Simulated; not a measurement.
Results of a calculation; reference values are marked as such.
Er65+, configuration 2s1 3s2 (not the ground configuration).

Code: a radial shooting solver on a logarithmic mesh with Libxc functionals. Model: scalar-relativistic Kohn-Sham, r2SCAN, spin-polarised, spherical densities, finite nucleus; open shells are filled with parallel spins first (spin-orbit coupling, left out, can overturn this in heavy ions); meta-GGA in the generalised Kohn-Sham scheme; Fermi nuclear charge, rms radius 5.2516 fm.

Energy parts (eV):
part                     energy
total                 -31642.18
kinetic                34785.82
electron-nucleus      -66857.70
Hartree                  746.34
exchange-correlation    -316.64

Orbitals (lengths in bohr, moments of r in powers of bohr; r(max) is where P^2 peaks; r(90%) holds 90 % of the orbital's charge):
orbital,occ.,eigenvalue (eV),r(90%),<r^2>,<r^4>,r(max)
2s up,1,-16708.64,0.124,0.007655,0.00009835,0.06966
2s down,0,-16392.57,0.125,0.007678,0.0001003,0.06905
2p up,0,-15782.92,0.114,0.006023,0.00006918,0.05598
2p down,0,-15480.82,0.114,0.006029,0.00007024,0.05577
3s up,1,-7155.402,0.271,0.03984,0.002298,0.1796
3s down,1,-7143.291,0.271,0.03995,0.002312,0.1800
3d up,0,-6691.976,0.233,0.02716,0.001199,0.1311
3d down,0,-6546.738,0.239,0.02883,0.001337,0.1371

The highest occupied level is 3s down at -7143.3 eV. The configuration is held as typed, so some empty levels lie below it. The density falls to 0.001 e/bohr^3 at r = 0.52 bohr.

Cost: the calculation behind this took 0.09 s on one thread (processor not recorded).
